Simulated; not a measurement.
Coulomb parameter of the 5f shell of the thorium ion Th2+ in the model configuration [Rn] 5f1 6d1, as a second difference U = [E(n + 0.5) + E(n - 0.5) - 2 E(n)] / (0.5)^2 with all orbitals relaxed. "Bare": the charge of the atom changes with n. "Screened": the 6d shell takes up the change at fixed total charge, which measures U(5f,5f) + U(6d,6d) - 2 U(5f,6d). Calculated with a radial shooting solver on a logarithmic mesh with Libxc functionals: scalar-relativistic Kohn-Sham, PBE, spin-unpolarised, spherical densities, finite nucleus; Fermi nuclear charge, rms radius 5.7848 fm.

| case | configuration | E - E(n) (eV) |
|---|---|---|
| start | [Rn] 5f1 6d1 | 0.000 |
| bare +0.5 | [Rn] 5f1.5 6d1 | -5.524 |
| bare -0.5 | [Rn] 5f0.5 6d1 | 8.319 |
| screened +0.5 | [Rn] 5f1.5 6d0.5 | 0.193 |
| screened -0.5 | [Rn] 5f0.5 6d1.5 | 0.212 |

U(bare) = 11.180 eV, U(screened by 6d) = 1.622 eV, against the Slater integral F0(5f,5f) = 15.125 eV with frozen orbitals.

Timing: 5 timed runs behind this took 0.19 to 0.2 s of wall time each (median 0.19 s), on one thread (processor not recorded).
